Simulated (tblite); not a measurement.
Level: GFN2-xTB in tblite, geometry and Hessian alike; calculated harmonic values, unscaled, isolated species. The method is semi-empirical: single wavenumbers can be off by several per cent or more. Modes of hydrogen on silicon can be 10 to 20 % off. One conformer each. Open shells enter through the occupations alone, without spin polarisation, and single modes of such species can be off by tens of per cent. Thermal functions are those of the rigid rotor and harmonic oscillator, without mixing of conformers.

Task: Order these by their zero-point energy, highest first (kcal/mol).
A. `S=C(c1ccccc1)c1ccccc1`
B. `[CH2+][C](CC)C(=O)OC` [radical]
C. `O(C)C(=[O+])C1CCC1` [radical]
D. `CC[SiH]C([SiH3])[SiH3]` [radical]
E. `CC[C@@]1(C)COC1=[O+]` [radical]

Result: A (114.7), E (92.2), C (91.3), B (89.9), D (86.3).

```
                SMILES  atoms  mass (u)  symmetry number  modes under 300 cm⁻¹  ZPE (kcal/mol)  S translation (cal/(mol K))  S rotation  S vibration  S spin      S    Cp
 S=C(c1ccccc1)c1ccccc1     24    198.05                2                     8           114.7                         41.8        30.6         34.8     0.0  107.2  47.5
  CC[C@@]1(C)COC1=[O+]     18    114.07                1                     7            92.2                         40.1        28.0         21.5     1.4   91.0  34.2
      COC(=[O+])C1CCC1     18    114.07                1                     6            91.3                         40.1        28.0         24.4     1.4   94.0  33.3
  [CH2+][C](CC)C(=O)OC     18    114.07                1                     5            89.9                         40.1        28.4         25.5     1.4   95.4  36.0
CC[SiH]C([SiH3])[SiH3]     19    133.03                1                    10            86.3                         40.6        29.3         35.2     1.4  106.5  44.0
```

Entropies and Cp are for 298.15 K and 1 bar.

Run times: 5 timed runs behind this (GFN2-xTB harmonic vibrations; inputs of 18 to 24 atoms) needed 0.47 to 1.2 s of wall time each (median 0.57 s), on one thread of various AMD EPYC and Arm Neoverse processors. The hosts were shared with other jobs.
